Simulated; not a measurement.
Kinetic energies: the exact non-interacting value of the Kohn-Sham orbitals and orbital-free approximations, in hartree. Species: Si2+ [Ne] 3s2; Sn4+ [Kr] 4d10; Rn3+ [Hg] 6p3. Calculated with a radial shooting solver on a logarithmic mesh with Libxc functionals: non-relativistic Kohn-Sham, exchange-only B88, spin-polarised, spherical densities, point nucleus. Every spin shell is full or empty, so the densities are truly spherical. Functionals are evaluated on that one density, not self-consistently.

functional       Si2+     Sn4+     Rn3+
exact         288.003  6019.71  21864.7
Thomas-Fermi   266.20   5701.2    20882
TF + vW        449.20   8204.4    28436
TF + vW/9      286.53   5979.4    21721
TF + vW/5      302.80   6201.9    22393
Perdew 92      286.57   5979.9    21723
Thakkar        287.99   5985.6    21693
Pearson        283.01   5964.5    21689
LKT            381.33   7176.5    25253
PG1            363.93   6928.9    24505
Ernzerhof      288.53   5996.3    21765

Timing: 3 timed runs behind this took 0.17 to 0.43 s of wall time each, on one thread (processor not recorded).
